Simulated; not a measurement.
**Ligand exchange: C3H6F2 + C2H6O3Si → C3H6F2O + C2H6O2Si**

Species: C3H6F2 `CC(F)CF`, singlet; C2H6O3Si `C=C[Si](O)(O)O`, singlet; C3H6F2O `CC(O)(F)CF`, singlet; C2H6O2Si `C=C[SiH](O)O`, singlet. The partners trade H for OH: C–H and Si–OH bonds give way to C–OH and Si–H.

Shapes, held fixed at every level: PBE0-D4/def2-TZVP. Flexible molecules stand in one conformer, not always the lowest. Programs: an electronic-structure code. The zero-point and thermal change to 298 K, harmonic and unscaled (PBE0-D4/def2-TZVP), is -4.9 kJ/mol.

```csv
level,kind,ΔH(298 K) (kJ/mol),less CCSD(T)/CBS estimate,core time (sum over the molecules)
HF/def2-SVP,Hartree–Fock,+121.2,-23.1,–
r2SCAN-D4/def2-TZVPP,meta-GGA,+139.1,-5.2,75 s
PBE0-D4/def2-TZVPP,global hybrid,+137.2,-7.1,44 s
r2SCAN0-D4/def2-TZVPP,global hybrid,+142.8,-1.5,77 s
CCSD(T)/def2-SVP,coupled cluster or CI,+107.6,-36.7,2 min
CCSD(T)/def2-TZVPP,coupled cluster or CI,+141.4,-2.9,66 min
CCSD(T)/CBS estimate,coupled cluster or CI,+144.3,0.0,72 min
```

The highest level, CCSD(T)/CBS estimate, gives ΔH(298 K) = +144.3 kJ/mol; the levels span +107.6 to +144.3. The column of differences is taken from that level and isn't an error. No measured value is set beside it here. The CBS estimate extrapolates MP2 from def2-TZVPP and def2-QZVPP and adds CCSD(T) − MP2 in the triple-zeta set, cores frozen. Core time is wall time times threads, on shared x86 and Arm servers, and rough.

Timing: 24 of the runs behind this (inputs of 11 to 12 atoms) needed 1.7 s to 6.3 min of wall time each (median 5.8 s), on 4 threads of Arm Neoverse V1 or Arm Neoverse V2 (where recorded). Of these: PBE0-D4/def2-TZVPP single point (4 runs), 1.7 to 3.8 s each; CCSD(T)/def2-TZVPP single point (4 runs), 1.8 to 6.3 min each. The times give a sense of scale, and aren't a controlled comparison. Some hosts were shared, and the program was a development build.
